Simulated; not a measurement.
Reaction (formal exchange of groups at the Si–C bond): `N[Si@H](Cl)/C=C\[Si@@H](N)Cl` + `BF` → `N[SiH](Cl)BF` + `C=C[SiH](N)Cl`

Calculated with an electronic-structure code (gas phase, PBE0-D4/def2-TZVP geometries, no zero-point term in ΔE). CCSD(T)/CBS is the MP2 limit (def2-TZVPP, def2-QZVPP) plus CCSD(T) − MP2 in def2-TZVPP, frozen cores. This one scheme is used for every species. DFT in def2-TZVPP. HSE06 is defined as in plane-wave codes. One conformer a species, not always the lowest.

`N[Si@H](Cl)/C=C\[Si@@H](N)Cl`:

```xyz
16

N     0.231   -0.032    2.120
Si   -0.161    1.364    1.242
Cl   -2.206    1.634    0.926
C     0.619    1.476   -0.448
C     0.855    0.544   -1.378
Si    0.398   -1.253   -1.333
N    -0.974   -1.478   -0.339
Cl    0.114   -1.794   -3.314
H     0.236    0.001    3.126
H    -0.070   -0.924    1.757
H     0.271    2.531    2.044
H     0.931    2.496   -0.689
H     1.346    0.862   -2.298
H     1.461   -2.154   -0.835
H    -1.286   -2.417   -0.142
H    -1.764   -0.855   -0.440
```

`BF`:

Z-matrix (Å, degrees):
```
B
F 1 1.317
H 1 1.197 2 117.8
H 1 1.198 2 117.8 3 -180.0
```

`N[SiH](Cl)BF`:

```xyz
9

N    -0.159    1.465    0.507
Si   -0.629   -0.101    0.032
Cl   -1.087   -1.410    1.596
B     0.905   -1.060   -0.886
F     2.142   -0.651   -0.652
H     0.760    1.626    0.887
H    -0.826    2.131    0.860
H    -1.887    0.017   -0.743
H     0.782   -2.017   -1.601
```

`C=C[SiH](N)Cl`:

```xyz
11

C    -0.812   -0.740   -1.714
C     0.234   -0.357   -0.988
Si    0.249   -0.207    0.856
N     0.773    1.358    1.277
Cl   -1.650   -0.696    1.539
H    -1.759   -0.999   -1.252
H    -0.764   -0.812   -2.797
H     1.162   -0.111   -1.504
H     1.161   -1.162    1.525
H     0.360    2.164    0.834
H     1.046    1.563    2.224
```

(1) Is it downhill or uphill in electronic energy at CCSD(T)/CBS, and by how much? (Estimate.)

(2) What do these levels give: ωB97X-V, PBE-QIDH, BLYP, HSE06, CCSD/def2-SVP, MP2/def2-TZVPP? (An estimate is asked.)

Largest T1 diagnostic among the species: 0.013.

Results:

(1) The program gave: Uphill: ΔE = +31.0 kJ/mol.

(2) Computed: ωB97X-V 27.9, PBE-QIDH 28.7, BLYP 12.0, HSE06 17.1, CCSD/def2-SVP 35.2, MP2/def2-TZVPP 41.2 kJ/mol.

From BLYP to BHLYP (50 % exact exchange), in def2-TZVPP and without D4, ΔE moves by +8.6 kJ/mol. The D4 term adds +18.9 kJ/mol with B3LYP and +11.3 kJ/mol with PBE0; it sums over pairs of atoms, weighted by their polarisabilities, and B3LYP, whose exchange is more repulsive, gets the larger term.

B3LYP here is the variant with VWN-RPA as its local correlation; programs differ in this.

Wall-clock times of runs on species here (4 to 16 atoms): CCSD(T)/def2-QZVPP single point, 4.8 s on 2 threads; CCSD(T)/def2-SVP single point (4 runs), 0.2 to 12 s each on 2 to 4 threads, plus one NVIDIA H100 GPU for one of the runs; PBE0-D4/def2-TZVP relaxation (4 runs), 1.9 s to 2.6 min each on 2 to 4 threads, plus one NVIDIA H100 GPU for one of the runs; PBE0-D4/def2-TZVP vibrational analysis (4 runs), 2.1 s to 4.6 min each on 2 to 4 threads, plus one NVIDIA H100 GPU for one of the runs. The processor was AMD EPYC 7571 (where recorded). Some hosts and some GPUs were shared, and the program was a development build.
